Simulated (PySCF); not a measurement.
Several molecules and their computed UV-vis stick spectra, shuffled. Level of theory: PySCF 2.14.0, density-fitted response routines, TDDFT CAM-B3LYP/def2-SVPD, vertical, gas phase, core orbitals frozen in the response. Geometries: PBE0-D3(BJ)/def2-SVP; one conformer of each isolated species. Triplets are in the Tamm–Dancoff approximation. Atoms past krypton carry core potentials; spin–orbit coupling is left out.

A. `Clc1cc[se]n1`
B. `O=C(C1[SiH2]C[SiH2]1)C(F)(F)F`
C. `F[Si@@H]([SiH3])[GeH3]`
D. `CC#C[Si@@](F)([SiH3])CCl`
E. `[NH]=[Mo](=[NH])([Cl])[Cl]`

Lowest singlet levels (six at most, fewer where fewer were computed) with oscillator strengths:

1. 224 nm (f 0.002); 209 nm (f 0.003); 205 nm (f 0.005); 188 nm (f 0.015); 177 nm (f 0.037); 174 nm (f 0.137); T1 4.77 eV
2. 252 nm (f 0.000); 244 nm (f 0.150); 218 nm (f 0.001); 206 nm (f 0.022); 202 nm (f 0.001); 187 nm (f 0.007); T1 3.81 eV
3. 210 nm (f 0.023); 183 nm (f 0.220); 182 nm (f 0.011); 170 nm (f 0.031); 168 nm (f 0.108); 164 nm (f 0.350); T1 5.24 eV
4. 304 nm (f 0.007); 287 nm (f 0.008); 283 nm (f 0.000); 273 nm (f 0.017); 256 nm (f 0.000); 243 nm (f 0.000); T1 3.55 eV
5. 275 nm (f 0.000); 200 nm (f 0.111); 183 nm (f 0.003); 178 nm (f 0.024); 175 nm (f 0.046); 167 nm (f 0.003); T1 3.96 eV

**Question.** Match each spectrum to its molecule.

**Answer.** 1 = D, 2 = A, 3 = C, 4 = E, 5 = B.
- A: S1 at 4.92 eV, HOMO→LUMO+1 (90%); Löwdin shares by element: HOMO selenium 47%, carbon 23% or more, chlorine 15%; LUMO carbon 39% or more, selenium 20%, nitrogen 19% (atoms not listed hold the other 21%); HOMO -8.53 and LUMO -0.46 eV; point group Cs, 1 of its 6 listed states under f = 0.0005.
- B: S1 at 4.51 eV, HOMO→LUMO (57%), HOMO-1→LUMO (35%); Löwdin shares by element: HOMO oxygen 36%, carbon 32% or more (atoms not listed hold the other 32%); LUMO carbon 41% or more, oxygen 28%, silicon 6% or more (atoms not listed hold the other 24%); HOMO -9.66 and LUMO -0.40 eV.
- C: S1 at 5.89 eV, HOMO→LUMO (93%); Löwdin shares by element: HOMO silicon 48%, germanium 24%, fluorine 8% (atoms not listed hold the other 20%); LUMO silicon 51%, germanium 17%, fluorine 8% (atoms not listed hold the other 24%); HOMO -9.18 and LUMO 0.14 eV.
- D: S1 at 5.54 eV, HOMO→LUMO (67%); Löwdin shares by element: HOMO carbon 45% or more, silicon 25% (atoms not listed hold the other 30%); LUMO silicon 35%, carbon 26% or more (atoms not listed hold the other 39%); HOMO -8.99 and LUMO 0.26 eV.
- E: S1 at 4.08 eV, HOMO→LUMO (92%); for S1 the Löwdin share of molybdenum is at most 12% in HOMO and 59% in LUMO (ligand-to-metal charge transfer by this measure); HOMO -9.83 and LUMO -1.91 eV; point group C2v, 3 of its 6 listed states under f = 0.0005.

Run times: 5 timed runs behind this (TDDFT CAM-B3LYP/def2-SVPD; inputs of 7 to 17 atoms) needed 31 s to 22 min of wall time each (median 95 s), on one thread of Arm Neoverse N1 (where recorded). Some hosts were shared with other jobs, which can slow a run.
